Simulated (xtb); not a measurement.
xtb input (GFN2-xTB):

```bash
xtb mol.xyz --gfn 2 --sp --chrg 0 --uhf 1
```
mol.xyz:
```
22

C     -1.82901142    -1.93640087     0.48760890
C     -1.03158050    -0.75581155     0.90830003
C     -0.47040929     0.20852508    -0.08366232
C      0.12089340     1.43969889     0.61794064
C      0.63397571     2.52473335    -0.32380675
C      0.52224161    -0.47799807    -1.05819095
C      1.79356432    -1.00310000    -0.39755094
H     -2.45505333    -2.31230990     1.29911334
H     -1.19488659    -2.77689496     0.16547249
H     -2.47714352    -1.70041445    -0.36271410
H     -0.72939417    -0.67418601     1.94587543
H     -1.30198572     0.55851900    -0.71575215
H     -0.65469700     1.86020755     1.26405514
H      0.92658727     1.12127945     1.28601800
H      1.48974690     2.18529705    -0.90970563
H     -0.14378497     2.83665564    -1.02559966
H      0.94976111     3.40776463     0.23459545
H      0.00062937    -1.30471726    -1.54700008
H      0.78169815     0.22397992    -1.85446633
H      2.39182344    -0.19524303     0.02752492
H      1.55934576    -1.69971913     0.41017980
H      2.41931012    -1.52809949    -1.12142835
```

Output:

```
           -------------------------------------------------
          |                Calculation Setup                |
           -------------------------------------------------

           -------------------------------------------------
          |                 G F N 2 - x T B                 |
           -------------------------------------------------

        Reference                      10.1021/acs.jctc.8b01176
      * Hamiltonian:
        H0-scaling (s, p, d)           1.850000    2.230000    2.230000
        zeta-weighting                 0.500000
      * Dispersion:
        s8                             2.700000
        a1                             0.520000
        a2                             5.000000
        s9                             5.000000
      * Repulsion:
        kExp                           1.500000    1.000000
        rExp                           1.000000
      * Coulomb:
        alpha                          2.000000
        third order                    shell-resolved
        anisotropic                    true
        a3                             3.000000
        a5                             4.000000
        cn-shift                       1.200000
        cn-exp                         4.000000
        max-rad                        5.000000

          ...................................................
          :                      SETUP                      :
          :.................................................:
          :  # basis functions                  43          :
          :  # atomic orbitals                  43          :
          :  # shells                           29          :
          :  # electrons                        43          :
          :  max. iterations                   250          :
          :  Hamiltonian                  GFN2-xTB          :
          :  restarted?                      false          :
          :  GBSA solvation                  false          :
          :  PC potential                    false          :
          :  electronic temp.          300.0000000     K    :
          :  accuracy                    1.0000000          :
          :  -> integral cutoff          0.2500000E+02      :
          :  -> integral neglect         0.1000000E-07      :
          :  -> SCF convergence          0.1000000E-05 Eh   :
          :  -> wf. convergence          0.1000000E-03 e    :
          :  Broyden damping             0.4000000          :
          :  net charge                          0          :
          :  unpaired electrons                  1          :
          ...................................................

 iter      E             dE          RMSdq      gap      omega  full diag
   1    -22.8474565 -0.228475E+02  0.253E+00    9.56       0.0  T
   2    -22.8981060 -0.506495E-01  0.131E+00    9.49       1.0  T
   3    -22.8988988 -0.792744E-03  0.660E-01    9.63       1.0  T
   4    -22.8990433 -0.144547E-03  0.946E-02    9.59       1.0  T
   5    -22.8990809 -0.376346E-04  0.506E-02    9.63       1.0  T
   6    -22.8990821 -0.119376E-05  0.677E-03    9.62       3.1  T
   7    -22.8990824 -0.211037E-06  0.165E-03    9.62      12.9  T
   8    -22.8990824 -0.670763E-08  0.673E-04    9.62      31.7  T
   9    -22.8990824 -0.110036E-08  0.156E-04    9.62     136.9  T

   *** convergence criteria satisfied after 9 iterations ***

         #    Occupation            Energy/Eh            Energy/eV
      -------------------------------------------------------------
         1        2.0000           -0.6212268             -16.9044
       ...           ...                  ...                  ...
        16        2.0000           -0.4441904             -12.0870
        17        2.0000           -0.4414142             -12.0115
        18        2.0000           -0.4358280             -11.8595
        19        2.0000           -0.4184985             -11.3879
        20        2.0000           -0.4140553             -11.2670
        21        2.0000           -0.4132768             -11.2458
        22        1.0000           -0.2869063              -7.8071 (HOMO)
        23                          0.0666483               1.8136 (LUMO)
        24                          0.0890483               2.4231
        25                          0.1033964               2.8136
        26                          0.1275881               3.4718
        27                          0.1350207               3.6741
       ...                                ...                  ...
        43                          0.3591563               9.7731
      -------------------------------------------------------------
                  HL-Gap            0.3535546 Eh            9.6207 eV
             Fermi-level           -0.2301103 Eh           -6.2616 eV

 SCC (total)                   0 d,  0 h,  0 min,  0.010 sec
 SCC setup                      ...        0 min,  0.000 sec (  1.096%)
 Dispersion                     ...        0 min,  0.000 sec (  1.207%)
 classical contributions        ...        0 min,  0.000 sec (  0.388%)
 integral evaluation            ...        0 min,  0.001 sec ( 15.055%)
 iterations                     ...        0 min,  0.004 sec ( 43.861%)
 molecular gradient             ...        0 min,  0.003 sec ( 36.814%)
 printout                       ...        0 min,  0.000 sec (  1.423%)

         :::::::::::::::::::::::::::::::::::::::::::::::::::::
         ::                     SUMMARY                     ::
         :::::::::::::::::::::::::::::::::::::::::::::::::::::
         :: total energy             -22.564233356778 Eh    ::
         :: gradient norm              0.014115987207 Eh/a0 ::
         :: HOMO-LUMO gap              9.620710058903 eV    ::
         ::.................................................::
         :: SCC energy               -22.899001513302 Eh    ::
         :: -> isotropic ES            0.004722690852 Eh    ::
         :: -> anisotropic ES          0.008045769825 Eh    ::
         :: -> anisotropic XC          0.014610399928 Eh    ::
         :: -> dispersion             -0.014130161938 Eh    ::
         :: repulsion energy           0.334768156524 Eh    ::
         :: add. restraining           0.000000000000 Eh    ::
         :: total charge               0.000000000000 e     ::
         :::::::::::::::::::::::::::::::::::::::::::::::::::::

           -------------------------------------------------
          |                Property Printout                |
           -------------------------------------------------

    * Orbital Energies and Occupations

         #    Occupation            Energy/Eh            Energy/eV
      -------------------------------------------------------------
         1        2.0000           -0.6212268             -16.9044
       ...           ...                  ...                  ...
        10        2.0000           -0.4879633             -13.2782
        11        2.0000           -0.4812754             -13.0962
        12        2.0000           -0.4756771             -12.9438
        13        2.0000           -0.4718199             -12.8389
        14        2.0000           -0.4703431             -12.7987
        15        2.0000           -0.4533587             -12.3365
        16        2.0000           -0.4441904             -12.0870
        17        2.0000           -0.4414142             -12.0115
        18        2.0000           -0.4358280             -11.8595
        19        2.0000           -0.4184985             -11.3879
        20        2.0000           -0.4140553             -11.2670
        21        2.0000           -0.4132768             -11.2458
        22        1.0000           -0.2869063              -7.8071 (HOMO)
        23                          0.0666483               1.8136 (LUMO)
        24                          0.0890483               2.4231
        25                          0.1033964               2.8136
        26                          0.1275881               3.4718
        27                          0.1350207               3.6741
        28                          0.1413151               3.8454
        29                          0.1492270               4.0607
        30                          0.1580147               4.2998
        31                          0.1678894               4.5685
        32                          0.1889381               5.1413
        33                          0.2008767               5.4661
       ...                                ...                  ...
        43                          0.3591563               9.7731
      -------------------------------------------------------------
                  HL-Gap            0.3535546 Eh            9.6207 eV
             Fermi-level           -0.2301103 Eh           -6.2616 eV

     #   Z          covCN         q      C6AA      α(0)
     1   6 C        3.750    -0.093    22.342     6.741
     2   6 C        2.887    -0.074    29.846     8.957
     3   6 C        3.849    -0.014    20.796     6.486
     4   6 C        3.802    -0.055    21.568     6.612
     5   6 C        3.749    -0.098    22.442     6.757
     6   6 C        3.800    -0.052    21.512     6.604
     7   6 C        3.749    -0.097    22.424     6.754
     8   1 H        0.924     0.036     2.500     2.473
     9   1 H        0.923     0.044     2.393     2.419
    10   1 H        0.924     0.037     2.493     2.469
    11   1 H        0.925     0.019     2.748     2.592
    12   1 H        0.923     0.035     2.514     2.480
    13   1 H        0.924     0.029     2.598     2.521
    14   1 H        0.924     0.033     2.547     2.496
    15   1 H        0.924     0.034     2.527     2.486
    16   1 H        0.924     0.030     2.593     2.518
    17   1 H        0.924     0.030     2.587     2.515
    18   1 H        0.924     0.031     2.574     2.509
    19   1 H        0.924     0.031     2.566     2.505
    20   1 H        0.924     0.034     2.528     2.486
    21   1 H        0.924     0.033     2.544     2.494
    22   1 H        0.924     0.028     2.616     2.529

 Mol. C6AA /au·bohr⁶  :       3293.472466
 Mol. C8AA /au·bohr⁸  :      69242.591624
 Mol. α(0) /au        :         86.402737

Wiberg/Mayer (AO) data.
largest (>0.10) Wiberg bond orders for each atom

 ---------------------------------------------------------------------------
     #   Z sym  total        # sym  WBO       # sym  WBO       # sym  WBO
 ---------------------------------------------------------------------------
     1   6 C    3.997 --     2 C    1.083     8 H    0.978    10 H    0.973
                             9 H    0.942
     2   6 C    3.282 --     1 C    1.083     3 C    1.060    11 H    0.975
     3   6 C    3.995 --     2 C    1.060     4 C    0.995     6 C    0.953
                            12 H    0.942
     4   6 C    3.997 --     5 C    1.020     3 C    0.995    13 H    0.978
                            14 H    0.976
     5   6 C    3.997 --     4 C    1.020    16 H    0.987    17 H    0.987
                            15 H    0.986
     6   6 C    3.994 --     7 C    1.021    18 H    0.977    19 H    0.975
                             3 C    0.953
     7   6 C    3.997 --     6 C    1.021    21 H    0.987    22 H    0.986
                            20 H    0.986
     8   1 H    0.998 --     1 C    0.978
     9   1 H    0.996 --     1 C    0.942
    10   1 H    0.998 --     1 C    0.973
    11   1 H    1.000 --     2 C    0.975
    12   1 H    0.998 --     3 C    0.942
    13   1 H    0.999 --     4 C    0.978
    14   1 H    0.999 --     4 C    0.976
    15   1 H    0.999 --     5 C    0.986
    16   1 H    0.999 --     5 C    0.987
    17   1 H    0.999 --     5 C    0.987
    18   1 H    0.999 --     6 C    0.977
    19   1 H    0.999 --     6 C    0.975
Note: The following floating-point exceptions are signalling: IEEE_UNDERFLOW_FLAG IEEE_DENORMAL
normal termination of xtb
    20   1 H    0.999 --     7 C    0.986
    21   1 H    0.999 --     7 C    0.987
    22   1 H    0.999 --     7 C    0.986
 ---------------------------------------------------------------------------

Topologies differ in total number of bonds
Writing topology from bond orders to xtbtopo.mol

molecular dipole:
                 x           y           z       tot (Debye)
 q only:        0.004      -0.040      -0.124
   full:        0.022      -0.081      -0.151       0.438
molecular quadrupole (traceless):
                xx          xy          yy          xz          yz          zz
 q only:       -0.073       0.638       0.494       0.334       0.104      -0.421
  q+dip:       -0.567       0.904       0.417       0.778       0.057       0.150
   full:       -0.365       0.761       0.595       0.605       0.093      -0.230

           -------------------------------------------------
          | TOTAL ENERGY              -22.564233356778 Eh   |
          | GRADIENT NORM               0.014115987207 Eh/α |
          | HOMO-LUMO GAP               9.620710058903 eV   |
           -------------------------------------------------

------------------------------------------------------------------------
------------------------------------------------------------------------
 total:
 SCF:
```
